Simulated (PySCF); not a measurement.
A PySCF script (with the pyscf-properties extension) for the NMR shieldings of `C[C@H](BCC)CC`, C$_{6}$H$_{15}$B, on a GFN2-xTB geometry:

```python
import basis_set_exchange as bse
import numpy as np
from pyscf import gto, dft
from pyscf.prop import nmr

atoms = """
C     2.916336   -1.055036   -0.662479
C     1.816333   -0.379081    0.158221
B     0.512485    0.037805   -0.616790
C    -0.652933    0.802932    0.144938
C    -0.812062    2.215277   -0.440740
C    -1.986165    0.045137    0.027806
C    -1.895484   -1.343344    0.649866
H     2.537982   -1.957510   -1.137302
H     3.763233   -1.329976   -0.035333
H     3.272697   -0.386401   -1.442870
H     2.237584    0.501401    0.655064
H     1.532358   -1.044583    0.981184
H     0.382609   -0.197355   -1.757764
H    -0.438516    0.917449    1.213946
H     0.113689    2.777336   -0.337330
H    -1.603289    2.756606    0.075554
H    -1.063901    2.165350   -1.497655
H    -2.776259    0.613491    0.526359
H    -2.258206   -0.048129   -1.025648
H    -1.623778   -1.272979    1.701312
H    -2.848192   -1.863948    0.576510
H    -1.136931   -1.935055    0.141614
"""
names = dict.fromkeys(["C", "B", "H"], "pcSseg-1")
basis = {el: gto.basis.parse(bse.get_basis(n, elements=[el], fmt="nwchem")) for el, n in names.items()}
mol = gto.M(atom=atoms, basis=basis, charge=0, verbose=0)
mf = dft.RKS(mol, xc="PBE0")
mf.grids.level = 2
mf.grids.alignment = dft.numint.BLKSIZE   # the property module wants whole blocks of grid points
mf.conv_tol = 1e-9
mf.kernel()

calc = nmr.RKS(mf)   # GIAO
C = mf.mo_coeff
Co = C[:, mf.mo_occ > 0]
resp = mf.gen_response(singlet=True, hermi=2)
def vind(x):   # induced exchange potential for any number of trial vectors
    d = np.einsum("pi,xij,qj->xpq", C, 2 * x.reshape(-1, C.shape[1], Co.shape[1]), Co, optimize=True)
    return np.einsum("xpq,pi,qj->xij", resp(d - d.transpose(0, 2, 1)), C, Co, optimize=True).ravel()
mo1, _ = nmr.rhf.solve_mo1(calc, with_cphf=vind)
sigma = calc.kernel(mo1)
for i, s in enumerate(sigma):   # ppm
    w = np.linalg.eigvalsh((s + s.T) / 2)
    print("%2d %-2s iso %8.1f  s11 %8.1f  s22 %8.1f  s33 %8.1f" % (i, mol.atom_pure_symbol(i), w.mean(), *w))
```

Problem. What does it print?

Solution. 
```
 0 C  iso    172.8  s11    159.6  s22    172.4  s33    186.3
 1 C  iso    158.1  s11    129.3  s22    170.8  s33    174.2
 2 B  iso      3.8  s11    -73.5  s22    -22.4  s33    107.2
 3 C  iso    146.9  s11    134.2  s22    143.5  s33    162.9
 4 C  iso    170.4  s11    159.2  s22    164.2  s33    187.7
 5 C  iso    152.8  s11    140.0  s22    146.7  s33    171.6
 6 C  iso    167.6  s11    156.7  s22    162.2  s33    184.0
 7 H  iso     30.4  s11     26.5  s22     28.7  s33     36.0
 8 H  iso     30.6  s11     25.5  s22     28.8  s33     37.5
 9 H  iso     30.5  s11     26.7  s22     28.4  s33     36.3
10 H  iso     30.1  s11     25.0  s22     31.3  s33     34.2
11 H  iso     30.3  s11     25.4  s22     30.7  s33     34.8
12 H  iso     23.9  s11     15.5  s22     27.8  s33     28.4
13 H  iso     30.2  s11     27.7  s22     29.7  s33     33.2
14 H  iso     31.0  s11     25.9  s22     29.2  s33     37.9
15 H  iso     30.5  s11     26.7  s22     28.2  s33     36.8
16 H  iso     30.8  s11     26.9  s22     28.9  s33     36.7
17 H  iso     30.3  s11     25.9  s22     29.5  s33     35.4
18 H  iso     30.1  s11     26.3  s22     29.7  s33     34.2
19 H  iso     30.8  s11     27.3  s22     29.2  s33     35.8
20 H  iso     30.5  s11     25.9  s22     27.6  s33     38.1
21 H  iso     31.5  s11     27.1  s22     31.1  s33     36.4
```

These numbers come from an equivalent density-fitted implementation of the same equations, which agrees with the script to about 0.01 ppm for H and up to a few tenths of a ppm for heavy atoms, so last digits may differ.

Size and cost of the density-fitted run: 194 basis functions, 32 s wall time on 1 thread of an Arm Neoverse V1, shared host; peak memory 0.86 GiB.
